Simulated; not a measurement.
Results of a calculation; reference values are marked as such.
The polonium ion Po69+, configuration [Ne] 3s2 3p3.

Code: a radial shooting solver on a logarithmic mesh with Libxc functionals. Model: non-relativistic Kohn-Sham, LDA (Slater exchange, Perdew-Wang correlation), spin-unpolarised, spherical densities, point nucleus; relativity is left out, which matters for an element this heavy.

Energy parts (eV):
total: -406141.17
kinetic: 406097.49
electron-nucleus: -842450.94
Hartree: 34485.44
exchange-correlation: -4273.16

Orbitals (lengths in bohr, moments of r in powers of bohr; r(max) is where P^2 peaks; r(90%) holds 90 % of the orbital's charge):
1s: occ. 2; eigenvalue (eV) -88901.74; r(90%) 0.0320; <r^2> 0.0004336; r(max) 0.01196; <r> 0.01802
2s: occ. 2; eigenvalue (eV) -19689.05; r(90%) 0.114; <r^2> 0.006537; r(max) 0.06451; <r> 0.07478
2p: occ. 6; eigenvalue (eV) -19258.42; r(90%) 0.101; <r^2> 0.004798; r(max) 0.04994; <r> 0.06307
3s: occ. 2; eigenvalue (eV) -8164.986; r(90%) 0.253; <r^2> 0.03480; r(max) 0.1675; <r> 0.1751
3p: occ. 3; eigenvalue (eV) -8001.168; r(90%) 0.243; <r^2> 0.03124; r(max) 0.1562; <r> 0.1647

The highest occupied level is 3p at -8001.2 eV. The density falls to 0.001 e/bohr^3 at r = 0.51 bohr. Summed over all electrons, <r^2> = 0.2061 bohr^2, which gives a Langevin (diamagnetic) susceptibility term of -0.163 x 10^-6 cm^3/mol.

Run time: the run behind this took 0.04 s of wall time on one thread (processor not recorded).
